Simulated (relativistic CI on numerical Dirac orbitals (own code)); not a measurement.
## Inner-shell lines of Ra85+

These numbers are calculated, not measured: Dirac-Coulomb-Breit CI, KLI orbitals optimised for each configuration, model QED (radiative potential, 1s self-energy scaled to tabulated hydrogen-like ionisation energies), valence Slater integrals scaled by 0.85 (own radial code, finite nucleus).

Configuration list: 1s²2s, 1s2s2p, 1s2s3p, 1s2p², 1s2p3p, 1s²2p. Levels of other configurations are missing.

The table holds the strongest lines. The upper levels have an inner-shell vacancy. Auger decay, open to those above the ionisation limit, is not computed, and radiative decays to configurations outside the model are missing too. Absolute energies can be off by a few tenths of a per cent, and at this charge the scaling can make term splittings too narrow, so close lines can change order. LS names give the leading component, which can be well under half, for lower levels too. Brackets number the levels in order of energy.

```tsv
λ (Å)	Upper	Lower	A (s⁻¹)	gA (s⁻¹)
0.143093	1s2s2p ⁴P°3/2 [4]	1s²2s ²S1/2 [1]	2.45e+16	9.78e+16
0.143042	1s2s2p ⁴P°1/2 [5]	1s²2s ²S1/2 [1]	1.28e+16	2.56e+16
0.14304	1s2p² ⁴P1/2 [7]	1s²2p ²P°1/2 [2]	3.82e+16	7.64e+16
0.142985	1s2p² ²D5/2 [11]	1s²2p ²P°3/2 [3]	2.52e+16	1.51e+17
0.142961	1s2p² ⁴P3/2 [12]	1s²2p ²P°3/2 [3]	2.30e+16	9.20e+16
0.142918	1s2p² ²P1/2 [14]	1s²2p ²P°3/2 [3]	2.55e+16	5.10e+16
0.142788	1s2p² ²D3/2 [15]	1s²2p ²P°3/2 [3]	2.83e+15	1.13e+16
0.142702	1s2s2p ²P°1/2 [6]	1s²2s ²S1/2 [1]	1.38e+16	2.76e+16
0.137611	1s2p² ⁴P3/2 [12]	1s²2p ²P°1/2 [2]	1.31e+16	5.23e+16
0.137571	1s2p² ²P1/2 [14]	1s²2p ²P°1/2 [2]	4.33e+16	8.67e+16
0.137471	1s2s2p ²P°3/2 [9]	1s²2s ²S1/2 [1]	3.21e+16	1.28e+17
0.137451	1s2p² ²D3/2 [15]	1s²2p ²P°1/2 [2]	3.00e+16	1.20e+17
0.137438	1s2p² ⁴P5/2 [16]	1s²2p ²P°3/2 [3]	1.10e+16	6.59e+16
0.13738	1s2s2p ²P°1/2 [10]	1s²2s ²S1/2 [1]	4.13e+16	8.26e+16
0.137336	1s2p² ²P3/2 [17]	1s²2p ²P°3/2 [3]	6.47e+16	2.59e+17
0.137282	1s2p² ²S1/2 [18]	1s²2p ²P°3/2 [3]	3.25e+16	6.51e+16
0.137208	1s2s2p ²P°3/2 [13]	1s²2s ²S1/2 [1]	1.11e+16	4.46e+16
0.119913	1s2p3p ⁴D3/2 [21]	1s²2p ²P°1/2 [2]	5.43e+15	2.17e+16
0.119773	1s2p3p ⁴D1/2 [24]	1s²2p ²P°1/2 [2]	5.31e+15	1.06e+16
0.119752	1s2s3p ⁴P°3/2 [19]	1s²2s ²S1/2 [1]	5.64e+15	2.26e+16
0.119712	1s2p3p ²D5/2 [33]	1s²2p ²P°3/2 [3]	5.47e+15	3.28e+16
0.119697	1s2p3p ⁴P3/2 [34]	1s²2p ²P°3/2 [3]	3.34e+15	1.33e+16
0.119649	1s2p3p ²P1/2 [35]	1s²2p ²P°3/2 [3]	5.45e+15	1.09e+16
0.119636	1s2p3p ²D3/2 [36]	1s²2p ²P°3/2 [3]	2.30e+15	9.18e+15
0.118688	1s2p3p ²D3/2 [29]	1s²2p ²P°1/2 [2]	6.44e+15	2.58e+16
0.11868	1s2p3p ²P1/2 [30]	1s²2p ²P°1/2 [2]	1.20e+16	2.40e+16
0.118584	1s2p3p ²D3/2 [32]	1s²2p ²P°1/2 [2]	5.47e+15	2.19e+16
0.118555	1s2s3p ²P°3/2 [26]	1s²2s ²S1/2 [1]	7.27e+15	2.91e+16
0.118545	1s2s3p ²P°1/2 [27]	1s²2s ²S1/2 [1]	1.20e+16	2.40e+16
0.118534	1s2p3p ²P3/2 [38]	1s²2p ²P°3/2 [3]	5.42e+15	2.17e+16
0.118508	1s2p3p ⁴P5/2 [39]	1s²2p ²P°3/2 [3]	6.73e+15	4.04e+16
0.118506	1s2p3p ²P1/2 [40]	1s²2p ²P°3/2 [3]	1.07e+16	2.15e+16
0.118474	1s2p3p ²D5/2 [41]	1s²2p ²P°3/2 [3]	5.15e+15	3.09e+16
0.118447	1s2p3p ²P3/2 [42]	1s²2p ²P°3/2 [3]	6.47e+15	2.59e+16
0.118332	1s2s3p ²P°3/2 [31]	1s²2s ²S1/2 [1]	4.76e+15	1.90e+16
```

Timing: the run behind this needed 0.68 s on one thread (processor not recorded).
